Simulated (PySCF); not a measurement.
Al2(mu-F)2(Br)4 (Al₂Br₄F₂), SMILES [F][Al]([Br])[Br].[F][Al]([Br])[Br] (of the two monomers; the molecule is their bridged dimer), neutral, multiplicity 1. Atoms are numbered in the order given.

```xyz
8

Al     0.0000     0.0000     1.4113
Al     0.0000     0.0000    -1.4113
F     -1.1719     0.0000     0.0000
Br     0.0000     1.9855     2.4370
Br     0.0000    -1.9855     2.4370
F      1.1719     0.0000     0.0000
Br     0.0000     1.9855    -2.4370
Br     0.0000    -1.9855    -2.4370
```

Geometry: B3LYP-D3(BJ)/def2-SVP. The isomer is the one that the SMILES or the coordinates give; other isomers of the formula were not compared.

Method: PySCF with IEF-PCM-M06-2X/def2-SVP.

The values are the electrostatic part of the solvation free energy, E(continuum) − E(gas) at the gas-phase geometry, in a cavity of scaled van der Waals radii (PySCF's table); cavitation and dispersion terms are not included. A continuum can't describe solvent molecules that bind to the metal. In vacuum the orbital gap is 9.64 eV. The dipole moment in vacuum is 0.00 D.

**Question.** Estimate the values in water (ε = 78.36), N,N-dimethylformamide (ε = 37.22), chlorobenzene (ε = 5.70). (The exact figures need the calculation; the answer reports its results.)

**Answer.** 
```csv
solvent,ε,ΔG(elec) (kcal/mol),dipole (D),gap (eV)
water,78.36,-6.1,0.00,9.83
"N,N-dimethylformamide",37.22,-5.9,0.00,9.82
chlorobenzene,5.70,-4.5,0.00,9.78
```
